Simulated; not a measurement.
One change: `[CH3][Hf]([F])([F])[Br]` becomes `[CH3][Hf]([F])([F])[F]`.

PBE0-D4/def2-TZVP geometries, multiplicity 1.

Elements past krypton have def2 core potentials. Scalar relativity is left out up to krypton. Spin–orbit coupling is left out; it splits and shifts lone-pair levels of the heavy atoms by tenths of an eV.

```
                                                                                  property  `[CH3][Hf]([F])([F])[Br]`
ideal-gas entropy at 298 K and 1 bar (rigid rotor, harmonic PBE0-D4/def2-TZVP) / J/(mol·K)                        399
                                                       LUMO energy (B3LYP/def2-TZVPP) / eV                      -1.59
                                        size of the dipole moment (ωB97M-V/def2-TZVPP) / D                       1.04
                                                     HOMO energy (ωB97M-V/def2-TZVPP) / eV                     -10.81
                                                     HOMO–LUMO gap (B3LYP/def2-TZVPP) / eV                       6.71
                                                        LUMO energy (PBE0/def2-TZVPP) / eV                      -1.36
```

What does the change do to each property? (Best estimate.)

The program gave:
```tsv
property	`[CH3][Hf]([F])([F])[F]`	shift
ideal-gas entropy at 298 K and 1 bar (rigid rotor, harmonic PBE0-D4/def2-TZVP) / J/(mol·K)	367	-32
LUMO energy (B3LYP/def2-TZVPP) / eV	-0.89	0.70
size of the dipole moment (ωB97M-V/def2-TZVPP) / D	0.87	-0.17
HOMO energy (ωB97M-V/def2-TZVPP) / eV	-10.76	0.05
HOMO–LUMO gap (B3LYP/def2-TZVPP) / eV	7.39	0.68
LUMO energy (PBE0/def2-TZVPP) / eV	-0.60	0.76
```

Dipoles are sizes alone; their direction can turn.

B3LYP here is the variant with VWN-RPA as its local correlation; programs differ in this.

Positive LUMOs are unbound, so they and the gaps depend on the basis.

Wall-clock times of runs on species here (8 atoms): PBE0-D4/def2-TZVPP single point (2 runs), 1.9 to 3.2 s each; B97M-V/def2-TZVPP single point (2 runs), 7 to 8 s each; wB97M-V/def2-TZVPP single point (2 runs), 8.5 to 12 s each; PBE0-D4/def2-TZVP relaxation (2 runs), 16 to 43 s each; PBE0-D4/def2-TZVP vibrational analysis (2 runs), 71 s to 2 min each. They ran on 4 threads of AMD EPYC 7B13 or Arm Neoverse V2. The hosts were shared, and the program was a development build.
